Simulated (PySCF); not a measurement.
A series of related compounds: SMILES CCn1cpc(C)c1, C6H10NP; `CCn1cpc(C(F)(F)F)c1`, C6H7F3NP; `CCn1cpc(C(C)C)c1`, C8H14NP; `CCn1cpc(F)c1`, C5H7FNP; SMILES CCn1cpc(Cl)c1, C5H7ClNP; `C#Cc1cn(CC)cp1`, C7H8NP; `CCc1cn(CC)cp1`, C7H12NP; `InChI=1S/C7H13N2P/c1-4-9-5-7(8(2)3)10-6-9/h5-6H,4H2,1-3H3`; `N#Cc1pcn(CC)c1`, C6H7N2P; SMILES C1(C(C)=O)=CN(CC)C=P1, C7H10NOP.

PySCF calculation with shieldings: GIAO PBE0/pcSseg-1 and GFN2-xTB geometry; one computed conformer, non-relativistic, rapidly exchanging positions averaged, isolated molecule.

Scale: $^{31}$P vs H3PO4 (reference shieldings calculated alike).

Question: How does the $^{31}$P shift change along the series?

Answer: 
```csv
compound,change,δ (ppm),HOMO–LUMO gap (eV)
CCn1cpc(C)c1,NMe2 replaced by CH3,128.6,6.11
CCn1cpc(C(F)(F)F)c1,NMe2 replaced by CF3,128.3,6.21
CCn1cpc(C(C)C)c1,NMe2 replaced by iPr,117.1,6.11
CCn1cpc(F)c1,NMe2 replaced by F,79.6,6.24
CCn1cpc(Cl)c1,NMe2 replaced by Cl,126.5,6.21
C#Cc1cn(CC)cp1,NMe2 replaced by ethynyl,157.5,5.94
CCc1cn(CC)cp1,NMe2 replaced by C2H5,123.0,6.13
CCn1cpc(N(C)C)c1,base,81.3,5.31
CCn1cpc(C#N)c1,NMe2 replaced by CN,161.4,6.05
CCn1cpc(C(C)=O)c1,NMe2 replaced by COCH3,137.6,5.55
```

Cost: 10 timed runs behind this (PBE0/pcSseg-1 NMR shielding; inputs of 15 to 24 atoms) took 25 s to 2.9 min of wall time each (median 53 s), on one thread of various Arm Neoverse and Intel Xeon processors (where recorded). Some hosts were shared with other jobs, which can slow a run.
